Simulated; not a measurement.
The numbers below are computed, except where a source is named.
All-electron atom: At+ in [Hg] 6p4. Code: a radial shooting solver on a logarithmic mesh with Libxc functionals. Model: scalar-relativistic Kohn-Sham, r2SCAN, spin-polarised, spherical densities, finite nucleus; open shells are filled with parallel spins first (spin-orbit coupling, left out, can overturn this in heavy ions); meta-GGA in the generalised Kohn-Sham scheme; Fermi nuclear charge, rms radius 5.5391 fm.

Normalised radial functions P(r) = r R(r), r in bohr:

```
   r/bohr * 5p down, o 5d down (the largest magnitude, 1.19, reaches the edge; | marks zero, & curves that meet)
 0.003112                             &
 0.004217                             o*
 0.005715                             o*
 0.007684                             o *
  0.01041                             o  *
  0.01411                             o   *
  0.01913                             |o    *
  0.02592                             |o     *
  0.03485                             |  o    *
  0.04724                             |    o*
  0.06402                             |*     o
  0.08676                       *     |        o
   0.1176                  *          |       o
   0.1581                      *      |  o
   0.2143                       o     |    *
   0.2904                o            |               *
   0.3935                    o        |        *
   0.5334                  *          |   o
   0.7228  *                          |                  o
   0.9718   *                         |                        o
    1.317               *             |                   o
    1.785                        *    |         o
    2.419                            *|   o
    3.279                             *o
    4.408                             &
    5.974                             &
    8.096                             &
```

5p down: eigenvalue -128.49 eV, 3 radial nodes at r = 0.0662, 0.190, 0.458 bohr, <r> = 0.896 bohr, 90 % of the charge inside 1.28 bohr. 5d down: eigenvalue -49.431 eV, 2 radial nodes at r = 0.174, 0.490 bohr, <r> = 1.12 bohr, 90 % of the charge inside 1.66 bohr.

Run time: the run behind this took 0.27 s (wall time) on one thread (processor not recorded).
